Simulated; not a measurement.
Consider the ligand exchange at the Sc–N bond: `[CH3][Sc]([NH2])[NH2]` + silanol → `[CH3][Sc]([NH2])[O][SiH3]` + NH₃.

Gas-phase electronic energies from the program, PBE0-D4/def2-TZVP geometries. CBS: MP2 limit from def2 TZ/QZ plus the TZ coupled-cluster correction, frozen cores. This one scheme is used for every species. DFT in def2-TZVPP. For Sc outer-core shells are correlated without core-valence functions, which leaves a few kJ/mol of doubt a bond. Scalar relativity is left out up to krypton. One conformer a species, not always the lowest.

Q: Is it downhill or uphill in electronic energy at CCSD(T)/CBS, and by how much? (Best estimate.)

A: Computed: Downhill: ΔE = -107.9 kJ/mol.

Q: What do these levels give: LDA (SPW92), PBE-D4, BLYP-D4, r2SCAN-D4, PBE0-D4, BHLYP-D4, B2PLYP, RPA@PBE/def2-TZVPP, MP2/def2-SVP, MP2/def2-TZVPP, SCS-MP2/def2-TZVPP, CCSD/def2-TZVPP? (Estimate.)

A: Computed: LDA (SPW92) -95.0, PBE-D4 -97.6, BLYP-D4 -101.2, r2SCAN-D4 -103.1, PBE0-D4 -101.4, BHLYP-D4 -109.5, B2PLYP -105.1, RPA@PBE/def2-TZVPP -104.1, MP2/def2-SVP -129.4, MP2/def2-TZVPP -107.1, SCS-MP2/def2-TZVPP -107.9, CCSD/def2-TZVPP -107.3 kJ/mol.

Largest T1 diagnostic among the species: 0.014.

From PBE to PBE0 (25 % exact exchange), in def2-TZVPP and without D4, ΔE moves by −3.8 kJ/mol. At CCSD(T), def2-SVP lies −20.9 kJ/mol from the extrapolated value and def2-TZVPP +1.1 kJ/mol. Leaving LDA and LC-ωPBE aside and taking each functional with its dispersion term where it has one, the values, not all of them listed here, spread over 12.0 kJ/mol, from BHLYP-D4 to revPBE-D4.

Wall times of runs on species here (4 to 13 atoms): revPBE-D4/def2-TZVPP single point (4 runs), 0.56 to 6 s each on 2 to 4 threads, plus one NVIDIA H100 GPU for one of the runs; PBE0-D4/def2-TZVP vibrational analysis (4 runs), 7.5 s to 2 min each on 2 to 4 threads, plus one NVIDIA H100 GPU for one of the runs. They ran on AMD EPYC 7R13 or Arm Neoverse V2 (where recorded). Some hosts and some GPUs were shared, and the program was a development build.
